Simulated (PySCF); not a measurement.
Isomers of C3H8N2Si. The calculation used TDDFT wB97X-D/def2-SVPD, vertical, gas phase, core orbitals frozen in the response in PySCF 2.14.0, density-fitted response routines. Geometries: GFN2-xTB; one conformer of each isolated species. Triplets are in the Tamm–Dancoff approximation.

Question: Rank by computed lowest triplet energy, lowest first.
A. `[SiH3]N1CCC=N1`
B. `N#C[SiH2]CCN`
C. `C=C/C=N\[SiH2]N`
D. `[H]/N=C/[C@@H]1C[SiH2]N1`
E. `[SiH2](N)[C@H](C#N)C`
F. `N[SiH](N)C1=CC1`
G. `C#CCN[SiH2]N`

Answer: C (3.19 eV), A (3.73 eV), F (3.88 eV), D (4.64 eV), G (5.57 eV), B (6.14 eV), E (6.40 eV).

```json
{"SMILES": "C=C/C=N\\[SiH2]N", "T1 (eV)": "3.19", "first f ≥ 0.01 (nm)": "211", "gap (eV)": "8.88", "α (au)": "83.8", "S1 (eV)": "3.66", "LUMO (eV)": "0.12", "S1 mainly": "H→L (94%)"}
{"SMILES": "[SiH3]N1CCC=N1", "T1 (eV)": "3.73", "first f ≥ 0.01 (nm)": "222", "gap (eV)": "9.84", "α (au)": "75.3", "S1 (eV)": "5.58", "LUMO (eV)": "2.11", "S1 mainly": "H→L+1 (76%)"}
{"SMILES": "N[SiH](N)C1=CC1", "T1 (eV)": "3.88", "first f ≥ 0.01 (nm)": "209", "gap (eV)": "10.21", "α (au)": "75.2", "S1 (eV)": "5.56", "LUMO (eV)": "1.31", "S1 mainly": "H-1→L (58%)"}
{"SMILES": "[H]/N=C/[C@@H]1C[SiH2]N1", "T1 (eV)": "4.64", "first f ≥ 0.01 (nm)": "180", "gap (eV)": "10.12", "α (au)": "73.7", "S1 (eV)": "5.36", "LUMO (eV)": "1.51", "S1 mainly": "H-1→L (53%)"}
{"SMILES": "C#CCN[SiH2]N", "T1 (eV)": "5.57", "first f ≥ 0.01 (nm)": "190", "gap (eV)": "11.02", "α (au)": "75.2", "S1 (eV)": "6.53", "LUMO (eV)": "2.09", "S1 mainly": "H→L (43%)"}
{"SMILES": "N#C[SiH2]CCN", "T1 (eV)": "6.14", "first f ≥ 0.01 (nm)": "177", "gap (eV)": "11.50", "α (au)": "74.0", "S1 (eV)": "7.01", "LUMO (eV)": "1.67", "S1 mainly": "H→L (60%)"}
{"SMILES": "C[C@@H](C#N)[SiH2]N", "T1 (eV)": "6.40", "first f ≥ 0.01 (nm)": "185", "gap (eV)": "11.41", "α (au)": "72.7", "S1 (eV)": "6.70", "LUMO (eV)": "1.60", "S1 mainly": "H→L (88%)"}
```

H and L stand for HOMO and LUMO.

- `C=C/C=N\[SiH2]N`: Löwdin shares by element: HOMO nitrogen 56% or more, carbon 19% or more, silicon 11%; LUMO carbon 62%, nitrogen 23% or more (atoms not listed hold the other 16%).
- `[SiH3]N1CCC=N1`: Löwdin shares by element: HOMO nitrogen 53%, carbon 20% or more, silicon 5% (atoms not listed hold the other 22%); LUMO silicon 34%, hydrogen 14% or more, carbon 12% or more (atoms not listed hold the other 40%).
- `N[SiH](N)C1=CC1`: Löwdin shares by element: HOMO carbon 66%, nitrogen 15% or more (atoms not listed hold the other 19%); LUMO carbon 66%, silicon 12% (atoms not listed hold the other 22%).
- `[H]/N=C/[C@@H]1C[SiH2]N1`: Löwdin shares by element: HOMO nitrogen 56% or more, carbon 15% or more, silicon 10% (atoms not listed hold the other 19%); LUMO carbon 31% or more, nitrogen 23% or more, silicon 14% (atoms not listed hold the other 32%).
- `C#CCN[SiH2]N`: Löwdin shares by element: HOMO nitrogen 54% or more, carbon 15% or more, silicon 10% (atoms not listed hold the other 21%); LUMO silicon 26%, hydrogen 19% or more, nitrogen 10% or more (atoms not listed hold the other 45%).
- `N#C[SiH2]CCN`: Löwdin shares by element: HOMO nitrogen 54% or more, carbon 12% or more, hydrogen 7% or more, silicon 5% (atoms not listed hold the other 21%); LUMO carbon 29%, silicon 24% (atoms not listed hold the other 48%).
- `C[C@@H](C#N)[SiH2]N`: Löwdin shares by element: HOMO nitrogen 56% or more, hydrogen 14% or more, silicon 14% (atoms not listed hold the other 16%); LUMO silicon 28%, hydrogen 21% or more, nitrogen 12% or more (atoms not listed hold the other 39%).

Cost: 7 timed runs behind this (TDDFT wB97X-D/def2-SVPD; inputs of 14 atoms) took 42 to 60 s of wall time each (median 53 s), on one thread of Arm Neoverse N1. The hosts were shared, so the times are rough.
